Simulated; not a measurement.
`[SiH3][CH2][AlH][Cl]` + H₂ → `C[SiH3]` + `[AlH2][Cl]` at 298.15 K and 1 bar (hydrogenolysis of a C–Al bond).

Gas-phase electronic energies from the program, PBE0-D4/def2-TZVP geometries. CCSD(T)/CBS is the MP2 limit (def2-TZVPP, def2-QZVPP) plus CCSD(T) − MP2 in def2-TZVPP, frozen cores. This one scheme is used for every species. Each species was taken in one conformer, which may not be the lowest.

```json
{"species": "`[SiH3][CH2][AlH][Cl]`", "CCSD(T)/CBS energy (Eh)": "-1032.60790", "H − E (kJ/mol)": "178.2", "S (J/(mol·K))": "364.6"}
{"species": "H₂", "CCSD(T)/CBS energy (Eh)": "-1.17544", "H − E (kJ/mol)": "35.1", "S (J/(mol·K))": "130.4"}
{"species": "`C[SiH3]`", "CCSD(T)/CBS energy (Eh)": "-330.73916", "H − E (kJ/mol)": "173.3", "S (J/(mol·K))": "255.5"}
{"species": "`[AlH2][Cl]`", "CCSD(T)/CBS energy (Eh)": "-703.04476", "H − E (kJ/mol)": "49.7", "S (J/(mol·K))": "253.3"}
```

H − E and S are ideal-gas, rigid-rotor, harmonic terms from PBE0-D4/def2-TZVP, for one conformer and one mirror image of each species. For small species the MP2-based limit differs from directly extrapolated CCSD(T) by up to some mEh (0.8 for H₂); such offsets cancel only in part. 1 Eh = 2625.50 kJ/mol, R = 8.31446 J/(mol·K).

Q: By hand: ΔE, ΔH, ΔS and ΔG.

A: ΔE = (-330.73916) + (-703.04476) − (-1032.60790) − (-1.17544) = -0.00058 Eh = -1.5 kJ/mol. Δ(H − E) = 173.3 + 49.7 − 178.2 − 35.1 = 9.7, so ΔH = 8.2 kJ/mol. ΔS = 255.5 + 253.3 − 364.6 − 130.4 = 13.8 J/(mol·K). ΔG = 8.2 − 298.15 × (13.8)/1000 = 4.1 kJ/mol.

Q: By hand: the equilibrium constant, and the temperature at which ΔG would vanish if ΔH and ΔS stayed fixed.

A: log₁₀ K = −ΔG/(RT ln 10) = -0.7. ΔG = 0 at ΔH/ΔS = 594 K, though so small a ΔH makes that figure unsure.

TΔS isn't small against ΔH here. The sign of ΔG lies within the doubt. A doubt of 5 kJ/mol in ΔE shifts log₁₀ K by 0.9 here. Other conformers and mirror images would add mixing entropy, several J/(mol·K) or more a flexible species. Modes under 60 cm⁻¹, often nearly free rotors, make the harmonic entropy too high. These are equilibria of isolated gas molecules and say nothing of rates. Largest T1 diagnostic: 0.010 (customary marks: 0.02 for closed shells, 0.045 for open ones).

Wall times of runs on species here (2 to 10 atoms): PBE0-D4/def2-TZVPP single point (4 runs), 0.05 to 8.5 s each on 2 to 4 threads; CCSD(T)/def2-QZVPP single point (2 runs), 0.15 to 4.3 s each on 2 to 4 threads; PBE0-D4/def2-TZVP relaxation (4 runs), 0.15 s to 1.9 min each on 2 to 4 threads; CCSD(T)/def2-TZVPP single point (4 runs), 0.1 s to 6.2 min each on 2 to 4 threads; PBE0-D4/def2-TZVP vibrational analysis (4 runs), 0.15 s to 5.2 min each on 2 to 4 threads; MP2/def2-QZVPP single point, 47 s on 2 threads. They ran on various Arm Neoverse and Intel Xeon processors (where recorded). Some hosts were shared, and the program was a development build.
